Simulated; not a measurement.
`C[N](C)[Ti]([F])([N](C)C)[N](C)C` + H₂O → `C[N](C)[Ti]([OH])([N](C)C)[N](C)C` + H–F  (formal hydrolysis of a Ti–F bond)

Program: an electronic-structure code. Geometries: PBE0-D4/def2-TZVP. ΔE: electronic, gas phase. CCSD(T)/CBS adds triple-zeta CCSD(T) − MP2 to the extrapolated MP2 energy (def2 sets, frozen cores). This one scheme is used for every species. DFT in def2-TZVPP. For Ti outer-core shells are correlated without core-valence functions, which leaves a few kJ/mol of doubt a bond. Scalar relativity is left out up to krypton. One conformer a species, not always the lowest.

```
             level  ΔE (kcal/mol)  difference from CCSD(T)/CBS
            PBE-D4           15.4                          1.6
         r2SCAN-D4           16.3                          2.5
        r2SCAN0-D4           15.5                          1.7
            revPBE           16.9                          3.1
              BLYP           17.0                          3.2
RPA@PBE/def2-TZVPP           14.4                          0.6
     CCSD/def2-SVP           15.5                          1.7
SCS-MP2/def2-QZVPP           14.4                          0.6
      HF/CBS(def2)           16.4                          2.6
    CCSD/CBS(def2)           14.2                          0.4
       CCSD(T)/CBS           13.8                            0
```

Largest T1 diagnostic among the species: 0.022, so the coupled-cluster value is less sure than usual.

From r2SCAN to r2SCAN0 (25 % exact exchange), in def2-TZVPP and without D4, ΔE moves by −0.7 kcal/mol. In def2-TZVPP, CCSD(T) changes the Hartree–Fock value by −2.0 kcal/mol (the triples alone add −0.3 kcal/mol) and MP2 changes it by −2.4 kcal/mol.

CCSD(T)/CBS has its own doubt, a few kJ/mol and more with outer-core shells, so smaller differences from it don't rank the levels.

Wall times of runs on species here (2 to 30 atoms): PBE0-D4/def2-TZVP vibrational analysis (2 runs), 0.8 to 1.2 s each on 2 threads; CCSD(T)/def2-TZVPP single point (4 runs), 0.25 s to 3.2 min each on 2 to 11 threads, plus one NVIDIA H100 GPU for 2 of the runs. The processor was AMD EPYC 7R13 (where recorded). Some hosts were shared, and the program was a development build.
